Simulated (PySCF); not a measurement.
Isomers of C3H12AsB, mass 134.025 u with the commonest isotopes. Method: PBE0-D3(BJ)/def2-SVP geometry optimisation, gas phase (PySCF 2.14.0). One conformer each, none proved a minimum here; rigid rotors.

Question: Order these by out-of-plane moment Σ m c² = (Ia + Ib − Ic)/2, smallest first.
A. `[BH3-:1][AsH2+:2][CH2:3][CH2:4][CH3:5]` with B1–As2–C3–C4 180°, As2–C3–C4–C5 180°
B. `[H]B([H])([H])<-[As](C)(C)C` (B(AsMe3)H3)
C. `[CH3:1][CH2:2][CH2:3][BH2-:4][AsH3+:5]` with C1–C2–C3–B4 -64°, C2–C3–B4–As5 82°

Answer: A (9.49 u·Å²), C (15.25 u·Å²), B (79.68 u·Å²).

Question: Order these by rotational constant B, smallest first.
A. `[BH3-:1][AsH2+:2][CH2:3][CH2:4][CH3:5]` with B1–As2–C3–C4 180°, As2–C3–C4–C5 180°
B. `[H]B([H])([H])<-[As](C)(C)C` (B(AsMe3)H3)
C. `[CH3:1][CH2:2][CH2:3][BH2-:4][AsH3+:5]` with C1–C2–C3–B4 -64°, C2–C3–B4–As5 82°

Answer: A (1236 MHz), C (1476 MHz), B (2847 MHz).

Question: Order these by dipole moment, smallest first.
A. `[CH3:1][CH2:2][CH2:3][BH2-:4][AsH3+:5]` with C1–C2–C3–B4 -64°, C2–C3–B4–As5 82°
B. `[BH3-:1][AsH2+:2][CH2:3][CH2:4][CH3:5]` with B1–As2–C3–C4 180°, As2–C3–C4–C5 180°
C. B(AsMe3)H3, `[H]B([H])([H])<-[As](C)(C)C`

Answer: A (3.37 D), B (5.02 D), C (5.23 D).

| SMILES | point group | Ia (u·Å²) | Ib (u·Å²) | Ic (u·Å²) | κ | μa (D) | μb (D) | μc (D) |
| --- | --- | --- | --- | --- | --- | --- | --- | --- |
| [BH3-][AsH2+]CCC | Cs | 48.60 | 409.00 | 438.63 | -0.98 | 4.53 | 2.17 | 0.00 |
| CCC[BH2-][AsH3+] | C1 | 96.49 | 342.32 | 408.31 | -0.88 | 2.31 | 2.29 | 0.89 |
| [H]B([H])([H])<-[As](C)(C)C | near C3v | 159.45 | 177.51 | 177.60 | -0.99 | 5.23 | 0.06 | 0.03 |

Cost: 3 timed runs behind this (PBE0-D3(BJ)/def2-SVP geometry optimisation; inputs of 17 atoms) needed 64 to 76 s of wall time each, on one thread of Arm Neoverse V1 (where recorded). Some hosts were shared, so the times are rough.
